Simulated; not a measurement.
The numbers below are computed, except where a source is named.
All-electron atom: Np1.25+ in [Rn] 5f4 6d(up 0.75, down 0) 7s1 (fractional occupations, a model configuration).

Level of theory: scalar-relativistic Kohn-Sham, BLYP, spin-polarised, spherical densities, point nucleus; open shells are filled with parallel spins first (spin-orbit coupling, left out, can overturn this in heavy ions) (a radial shooting solver on a logarithmic mesh with Libxc functionals).

Energy parts (eV):
| part | energy |
|---|---|
| total | -782827.67 |
| kinetic | 926380.77 |
| electron-nucleus | -1986036.39 |
| Hartree | 289952.47 |
| exchange-correlation | -13124.52 |

Orbitals (lengths in bohr, moments of r in powers of bohr):
orbital  occ.  eigenvalue (eV)      <r^2>
1s up       1        -119247.9  0.0002532
1s down     1        -119247.9  0.0002532
2s up       1        -22395.84   0.003780
2s down     1        -22395.82   0.003780
2p up       3        -18521.80   0.003405
2p down     3        -18521.78   0.003405
3s up       1        -5681.297    0.02422
3s down     1        -5680.912    0.02422
3p up       3        -4609.545    0.02611
3p down     3        -4609.144    0.02611
3d up       5        -3699.023    0.02176
3d down     5        -3698.705    0.02176
4s up       1        -1463.690     0.1116
4s down     1        -1463.421     0.1116
4p up       3        -1113.982     0.1308
4p down     3        -1113.756     0.1308
4d up       5        -768.6531     0.1425
4d down     5        -768.4041     0.1425
4f up       7        -404.5829     0.1412
4f down     7        -404.1980     0.1411
5s up       1        -334.3123     0.4763
5s down     1        -333.0146     0.4747
5p up       3        -225.7905     0.6080
5p down     3        -224.0788     0.6054
5d up       5        -113.2926     0.8450
5d down     5        -111.1612     0.8411
6s up       1         -58.8405      2.291
6s down     1         -56.5377      2.311
6p up       3         -32.6548      3.523
6p down     3         -30.7185      3.585
5f up       4         -13.0385      2.363
7s up       1         -11.3821      14.23
5f down     0         -10.7640      2.494
7s down     0         -10.3218      14.97
6d up    0.75         -10.0322      9.170
6d down     0          -8.7260      9.859

The highest occupied level is 6d up at -10.032 eV. The configuration is held as typed, so some empty levels lie below it. The density falls to 0.001 e/bohr^3 at r = 4.62 bohr.

The calculation behind this needed 0.39 s of wall time on one thread (processor not recorded).
